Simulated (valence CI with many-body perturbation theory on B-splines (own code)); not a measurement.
The numbers below are computed, except where a source is named.
# A CI+MBPT run for Cm⁵⁶⁺

Method: relativistic CI+MBPT: four valence electrons over a frozen Dirac-Fock core [Kr], radial functions for each j: 5 s, 5 p, 4 d, 4 f, with the one-electron correlation potential Σ1 (screened to all orders), the two-electron term Σ2, the three-electron term Σ3, Breit, model QED; selected single and double excitations, second order for the rest, scaled by the run's own slope (own B-spline code, finite nucleus).

Command, and the settings that its task file holds:

```sh
python run_cv.py task.json out
```

```
atom Cm  Z=96  mass_number=247  rms_radius_fm=5.8153
core [Kr]
valence 4d4
avg = 1
basis = S
breit = 1
cap = 20000
capref = 1200
cscale = 1
de = 0.0
dress = 0
eps = 2e-08
extrap = 1
h = 0.27
hh = 1
l2 = 3
lcore = 6
maxit = 60
n2 = 5
natural = 1
nlev = 30
nno = [2, 2, 2, 2, 0]
nroot = 26
nsp = [3, 3, 2, 2, 0]
pt2 = 1
qed = 1
rpa = 1
s1 = 1
s2 = 1
s3 = 1
screen = 1
tol = 2e-05
whole = 1
```

It took 32 s on 1 thread of Arm Neoverse V1 (shared host).

Log. The first blocks belong to the next ion, which gives the ionisation energy. Fields: 2J, parity (1 odd), roots, reference size, generating configurations, candidates as configurations/state functions, variational space P, stored matrix elements, Davidson steps; e2 is the range of second-order energies in hartree. The first line gives the box (bohr), its intervals, the orbitals and the steps of their self-consistent field. Window is the range of levels sought, series limit the energy at which the first omitted orbital would enter, core excitation an estimate of the first excitation out of the core, left out the lowest levels not solved, and shifts from estimates the range by which levels moved from their first estimate, all in cm⁻¹.

```
rmax 2.6 intervals 56 orbitals 31 references ['4d4', '4d3 4f', '4d2 4f2', '4d3 5s', '4d 4f3'] scf 3 t 1.0
2J=3 par=0 roots 2 ref 38 generators 3 cand 482/1153 P 364/852 nnz 0 it 0
2J=3 par=0 roots 2 ref 38 generators 7 cand 497/1179 P 445/1089 nnz 0 it 0
   second order: generators 10 cand 799/1807 e2 -0.00000 -0.00000
reference levels 697, estimated 31, window 1586564 1/cm; series limit 16976097, core excitation 1983205
2J=0 par=0 roots 4 ref 26 generators 8 cand 1523/3340 P 712/1321 nnz 0 it 4
2J=0 par=0 roots 4 ref 26 generators 10 cand 1400/3074 P 892/1828 nnz 0 it 4
   second order: generators 11 cand 1220/2567 e2 -0.00001 -0.00000
2J=2 par=0 roots 3 ref 44 generators 5 cand 1480/8842 P 597/2707 nnz 1.8e+06 it 4
2J=2 par=0 roots 3 ref 44 generators 10 cand 1564/9117 P 707/3319 nnz 2.3e+06 it 4
   second order: generators 10 cand 1454/8505 e2 -0.00001 -0.00001
2J=8 par=0 roots 5 ref 85 generators 6 cand 1559/14361 P 627/3789 nnz 3.5e+06 it 4
2J=8 par=0 roots 5 ref 85 generators 11 cand 1539/14684 P 731/4665 nnz 4.6e+06 it 4
   second order: generators 13 cand 1435/13808 e2 -0.00002 -0.00001
2J=4 par=0 roots 6 ref 78 generators 8 cand 1807/14724 P 652/3999 nnz 3.7e+06 it 4
2J=4 par=0 roots 6 ref 78 generators 11 cand 1552/13297 P 803/5267 nnz 5.2e+06 it 5
   second order: generators 12 cand 1401/12029 e2 -0.00002 -0.00001
2J=6 par=0 roots 4 ref 77 generators 5 cand 1613/15181 P 565/3888 nnz 3.8e+06 it 4
2J=6 par=0 roots 4 ref 77 generators 10 cand 1591/15304 P 674/4737 nnz 5e+06 it 4
   second order: generators 11 cand 1482/14455 e2 -0.00002 -0.00001
2J=10 par=0 roots 2 ref 63 generators 2 cand 294/1109 P 455/2626 nnz 1.9e+06 it 3
2J=10 par=0 roots 2 ref 63 generators 6 cand 1617/12608 P 540/3171 nnz 2.5e+06 it 4
   second order: generators 8 cand 1532/12063 e2 -0.00001 -0.00001
2J=12 par=0 roots 2 ref 54 generators 2 cand 172/567 P 466/1866 nnz 0 it 4
2J=12 par=0 roots 2 ref 54 generators 6 cand 1468/9385 P 545/2263 nnz 0 it 4
   second order: generators 8 cand 1389/8988 e2 -0.00001 -0.00001
left out: unestimated 2352434, estimated 1805299, shifts from estimates -55 to 6
operators 2.6
```

The Davidson iterations converged.

The last digits are not significant, and no measured levels were compared; by estimate large intervals hold to a few tenths of a per cent, small ones and those within an open d or f shell to about a per cent. The list stops below the first excitations out of the core. Only levels of the ground parity were solved; by the run's estimate the other parity begins above the list, which can be wrong where configurations are misplaced.

- Valence energy: -534.7993 hartree
- Ionisation energy: 3516.3 eV (NIST: 3515 ± 5 eV (theoretical))
- Reference configurations for the orbitals: 4d4, 4d3 4f, 4d2 4f2, 4d3 5s, 4d 4f3
- Radial orbitals: 31
- Box radius: 2.62 bohr
- Largest variational space: 5267
- Lowest levels: (4d3/2^4) J=0 0.00, (4d3/2^3 4d5/2) J=1 67.16, (4d3/2^3 4d5/2) J=4 74.44, (4d3/2^3 4d5/2) J=2 76.41, (4d3/2^3 4d5/2) J=3 78.05, (4d3/2^2 4d5/2^2) J=2 [a] 139.12, (4d3/2^2 4d5/2^2) J=0 [a] 139.39, (4d3/2^2 4d5/2^2) J=4 [a] 141.49, (4d3/2^2 4d5/2^2) J=3 [a] 142.27, (4d3/2^2 4d5/2^2) J=5 144.67, (4d3/2^2 4d5/2^2) J=6 146.76, (4d3/2^2 4d5/2^2) J=1 147.53, (4d3/2^2 4d5/2^2) J=3 [b] 148.90, (4d3/2^2 4d5/2^2) J=4 [b] 149.84 eV

Levels are named by their leading jj configuration (3d3/2^4 stands for four electrons in 3d with j = 3/2), which in mixed levels can hold well under half, so a name can repeat and another be missing. Letters in brackets count levels of one name in rising energy.
